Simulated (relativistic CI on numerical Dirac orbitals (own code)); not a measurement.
Level scheme of Fm IX

Calculated at this level of theory: Dirac-Coulomb-Breit CI, KLI orbitals optimised for each configuration, model QED (radiative potential, 1s self-energy scaled to tabulated hydrogen-like ionisation energies), unscaled Slater integrals (own radial code, finite nucleus).

Configuration list (outside the closed core [Xe] 4f14 5d10 6p6): 5f6 6s2, 5f8, 5f7 6s, 5f5 6s2 7s, 5f4 6s2 7s2, 5f5 6s2 8s, 5f6 7s2. Levels of other configurations are missing.

The lowest level is 5f6 6s2 5D_0, with 43 % of that term; Hund's rules for 5f6 6s2 give 7F with J = 0, of which the calculation keeps J, while another term leads.

| No. | Configuration | Term | J | E (cm⁻¹) | % | Landé g | Lifetime (s) |
| --- | --- | --- | --- | --- | --- | --- | --- |
| 1 | 5f6 6s2 | 5D | 0 | 0.0 | 43 |  |  |
| 2 | 5f6 6s2 | 7F | 1 | 7936.9 | 56 | 1.497 | 3.19e-02 |
| 3 | 5f6 6s2 | 7F | 2 | 14586.6 | 72 | 1.473 | 3.93e-02 |
| 4 | 5f6 6s2 | 7F | 3 | 19773.3 | 78 | 1.456 | 7.85e-02 |
| 5 | 5f6 6s2 | 7F | 4 | 23902.1 | 77 | 1.442 | 1.74e-01 |
| 6 | 5f6 6s2 | 7F | 0 | 26726.7 | 55 |  | 2.67e-03 |
| 7 | 5f6 6s2 | 7F | 5 | 26934.1 | 69 | 1.424 | 5.88e-01 |
| 8 | 5f6 6s2 | 7F | 6 | 27582.2 | 45 | 1.339 | 1.28e+02 |
| 9 | 5f6 6s2 | 5D | 1 | 36690.6 | 37 | 1.420 | 3.22e-03 |
| 10 | 5f6 6s2 | 5L | 6 | 37316.2 | 33 | 0.966 | 2.59e-02 |
| 11 | 5f6 6s2 | 3F | 2 | 43037.9 | 33 | 0.755 | 4.99e-03 |
| 12 | 5f6 6s2 | 5H | 3 | 45078.1 | 28 | 0.864 | 5.88e-03 |
| 13 | 5f6 6s2 | 5D | 2 | 45427.6 | 60 | 1.367 | 4.53e-03 |
| 14 | 5f6 6s2 | 5L | 7 | 46454.5 | 53 | 0.993 | 1.97e-02 |
| 15 | 5f6 6s2 | 5H | 5 | 46752.8 | 21 | 1.035 | 6.77e-03 |
| 16 | 5f6 6s2 | 5H | 4 | 47574.6 | 26 | 0.963 | 6.49e-03 |
| 17 | 5f6 6s2 | 5L | 6 | 49970.5 | 29 | 1.084 | 7.22e-03 |
| 18 | 5f6 6s2 | 5D | 3 | 51822.5 | 39 | 1.237 | 2.07e-02 |
| 19 | 5f6 6s2 | 5L | 8 | 52069.8 | 60 | 1.049 | 1.29e-01 |
| 20 | 5f6 6s2 | 5L | 10 | 53458.2 | 40 | 1.104 |  |
| 21 | 5f6 6s2 | 5G | 4 | 53851.5 | 29 | 1.131 | 2.77e-02 |
| 22 | 5f6 6s2 | 5G | 5 | 55317.5 | 17 | 1.070 | 1.19e-02 |
| 23 | 5f6 6s2 | 5L | 9 | 55467.0 | 63 | 1.103 | 5.49e-01 |
| 24 | 5f6 6s2 | 5G | 2 | 55688.2 | 34 | 1.071 | 4.59e-03 |
| 25 | 5f6 6s2 | 5D | 0 | 56845.4 | 59 |  | 2.40e-03 |
| 26 | 5f6 6s2 | 5G | 3 | 57699.9 | 34 | 1.167 | 3.19e-03 |
| 27 | 5f6 6s2 | 5H | 7 | 57777.6 | 36 | 1.141 | 1.55e-02 |
| 28 | 5f6 6s2 | 5H | 4 | 58944.6 | 25 | 0.929 | 1.80e-02 |
| 29 | 5f6 6s2 | 5K | 6 | 59632.7 | 23 | 1.090 | 7.57e-03 |
| 30 | 5f6 6s2 | 5H | 3 | 59665.7 | 30 | 0.935 | 3.36e-03 |

Energies count from the lowest computed level; lifetimes are radiative, by E1, M1, E2 decay to levels of this space only; some are left blank where a channel outside the calculation adds to the decay or the decay crosses a small, uncertain gap.

The mean weight of the leading LS term, summed over parents, in these 30 levels is 44 %, and that of the leading jj configuration (from the same eigenvectors) 53 %.

At this charge configurations can still be misplaced by up to about 7 % of their energy. Terms inside the open d or f shell come out 10 to 20 % too wide with unscaled integrals. Levels and lines within the n = 5 or 6 shells can be off by up to 10 % or somewhat more, and those that change n by about 2 %, since core polarisation is missing.

LS names give the leading component of a level, which can be under half, so a name can repeat, a term be missing and a line seem to break the LS rules.

Time and hardware: the run behind this took 3.2 s (wall time) on one thread (processor not recorded).
